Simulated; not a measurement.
Someone proposes this structure and relaxes it. C2H10OSi2 (intended: SMILES O[SiH2]CC[SiH3]), positions of O1 and C3 exchanged.

```xyz
15

O     -0.2676    -0.2071     0.8810
Si    -1.6428     0.0881    -0.3664
C     -3.0810    -0.6741     0.1775
C      1.0180     0.5493     0.5331
Si     1.9757    -0.2551    -0.8698
H     -3.3267    -0.1849     1.0028
H     -1.2656    -0.4723    -1.6716
H     -1.8766     1.5334    -0.5047
H     -0.6347     0.1500     1.8663
H     -0.0704    -1.2970     0.9656
H      0.7930     1.6052     0.2717
H      1.6810     0.5527     1.4238
H      2.2398    -1.6634    -0.5398
H      1.2055    -0.1758    -2.1191
H      3.2524     0.4511    -1.0505
```
Charge 0, spin multiplicity 1.

Problem. Does this structure survive relaxation with PBE0/def2-TZVP, restricted, and what comes out?

Solution. After 57 energy evaluations the energy has fallen by 183.6 kcal/mol and it ends as a complex of CH6OSi + CH4Si (closest contact O1···H9 2.5 Å), SMILES C=[SiH2].OC[SiH3]. Against the start: No longer counted as bonds: O1–Si2 (1.88 → 4.45 Å), O1–H9 (1.11 → 2.50 Å). Newly counted as bonds: C3–H9 (3.08 → 1.09 Å). The end point (C1): very flat minimum (lowest mode 15 cm⁻¹; its symmetry is not resolved).

Final geometry:
```xyz
15

O      0.6257    -1.2278     1.1929
Si    -2.7801     0.5617    -1.0419
C     -2.4361     0.3460     0.6082
C      1.3649    -0.0394     0.9326
Si     2.2674    -0.0990    -0.7295
H     -2.9218     0.9355     1.3774
H     -2.1314    -0.2341    -2.1056
H     -3.7499     1.5645    -1.5335
H     -1.7231    -0.3960     0.9525
H      1.2312    -1.9733     1.1945
H      0.6341     0.7737     0.9177
H      2.0654     0.1851     1.7490
H      3.1410    -1.3072    -0.7505
H      1.2980    -0.2009    -1.8509
H      3.1147     1.1111    -0.9131
```

Another start of this set ends 85.3 kcal/mol lower at this level (the intended structure, SMILES O[SiH2]CC[SiH3]; C1). Distances between the pieces and their soft modes are only loosely converged. Bonds are judged by distance (1.2 times the sum of covalent radii, 1.32 for bridging hydrogen, 1.5 where pieces are held stiffly; atoms across a flat four-ring of two O, N, S or halogen bridges, and doubly bridged s-block atoms, are not joined).
